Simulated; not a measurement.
Species: the curium ion Cm4+. Configuration: [Rn] 5f6. Method: scalar-relativistic Kohn-Sham, XLYP, spin-polarised, spherical densities, point nucleus; open shells are filled with parallel spins first (spin-orbit coupling, left out, can overturn this in heavy ions); computed with a radial shooting solver on a logarithmic mesh with Libxc functionals.

Local quantities along the radius. ELF = 1/(1 + alpha^2) is the electron localisation function; alpha = (tau - tau_W)/tau_unif compares the Pauli kinetic energy density with that of the uniform gas (summed over spins). tau is taken from the large components.

```
   r/bohr * ELF (the largest magnitude, 1, reaches the edge; | marks zero)
0.0009372 |                                                      *
  0.00125 |                                                      *
 0.001681 |                                                      *
 0.002241 |                                                      *
 0.003014 |                                                      *
 0.004019 |                                                      *
 0.005404 |                                                     *
 0.007208 |                                                   *
  0.00969 |                                            *
  0.01292 |                            *
  0.01738 |                  *
  0.02318 |                       *
  0.03116 |                                     *
  0.04156 |                                       *
  0.05588 |                           *
  0.07452 |                   *
   0.1002 |                                 *
   0.1336 |                                    *
   0.1797 |                 *
   0.2396 |                             *
   0.3196 |                                      *
   0.4297 |                   *
   0.5731 |                        *
   0.7706 |                                 *
    1.028 |                       *
    1.382 |                             *
    1.843 |                               *
    2.478 |              *
    3.305 |*
    4.443 *
```

On this mesh the ELF has minima near r = 0.017, 0.075, 0.18, 0.50, 1.0 bohr, which separate the shells, and maxima near 0.036 (0.74), 0.12 (0.70), 0.32 (0.71), 0.67 (0.63), 1.6 (0.60).

Run time: the run behind this took 0.5 s on one thread (processor not recorded).
